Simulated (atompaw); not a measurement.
**PBEsol PAW (atompaw) dataset for La, scalar-relativistic all-electron reference.**

atompaw 4.2.0.5 was run on this input:

```
La 57
GGA-PBESOL scalarrelativistic loggrid 2001 logderivrange -5 5 251
6 6 5 4 0 0
6 1 0
5 2 1
4 3 0
0 0 0
c
c
c
c
v
v
c
c
c
v
v
c
c
v
v
3
3.00 2.25 2.40 2.20
n
n
y
4.35
n
y
3.55
n
custom polynom2 7 10 vanderbiltortho besselshape
4 0 troulliermartins
1.95
3.00
2.85
2.70
3.00
3.00
0.85
0.85
PWSCFOUT
UPFDX 0.0125d0 UPFXMIN -7.d0 UPFZMESH 57.d0
END
```

Command:

```bash
atompaw < La.input > La.log
```

The program printed (summary file):

```
[... start of the log left out ...]
         rc =    3.0002549468383508
        irc =         1512
   rc_shape =    2.2629832680733051
    rc_vloc =    2.4039559782410538
    rc_core =    2.2030116700814877
   Vloc: Norm-conserving Troullier-Martins with l= 4;e=   0.0000E+00
   Projector type: improved polynomial pseudization + Vanderbilt ortho.
   Bessel compensation charge shape zeroed at   2.2630E+00

 Number of basis functions     8
 No.   n  nodes  l      Energy         Cp coeff         Occ
  1    5    4    0   -0.2862632E+01  0.2918100E+00  0.2000000E+01
  2    6    5    0   -0.2723286E+00  0.6669170E+01  0.2000000E+01
  3    5    3    1   -0.1646320E+01  0.9964008E+00  0.6000000E+01
  4    6    4    1   -0.9838190E-01 -0.7176747E+01  0.0000000E+00
  5    5    2    2   -0.2280436E+00  0.4820264E+02  0.1000000E+01
  6  999    3    2    0.4350000E+01 -0.6972006E+00  0.0000000E+00
  7    4    0    3   -0.3225506E+00 -0.2816379E+02  0.0000000E+00
  8  999    1    3    0.3550000E+01 -0.2068887E+01  0.0000000E+00

 Eigenvalues of overlap operator (in the basis of projectors):
    1       -1.34680031E+06
    2        3.87478071E-03
    3        2.52346685E-01
    4        5.09767826E-01
    5        5.30655627E+00
    6        1.69099111E+02
    7        2.74165134E+03
    8        5.00119923E+06

The overlap operator has at least one negative eigenvalue!
It might be not positive definite...
Program is stopping.
This probably means that your projectors are too similar
or that your PAW basis is incomplete.
Advice: try to change your input parameters (f.i. : reference energies).
```

The run stopped because the overlap operator built from these waves and projectors is not positive definite.

The run took about 7.5 s on one core of a shared server CPU.
